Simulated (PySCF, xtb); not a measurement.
C2H9FSi2, SMILES C[SiH2][Si@H](C)F.

GFN2-xTB run with xtb 6.7.1 at its own geometry gives an orbital gap of 4.45 eV and a dipole moment of 2.21 D.

Geometry optimised at PBE0-D3(BJ)/def2-SVP. The structure was generated by enumeration; whether it is a known compound was not checked. One conformer was computed; it need not be the lowest.

### Question
What does PBE/def2-TZVP in PySCF give? (An estimate is asked for; the answer gives what the named calculation found.)

### Answer
gap 5.45 eV (levels -6.60 and -1.15 eV), dipole 2.37 D.
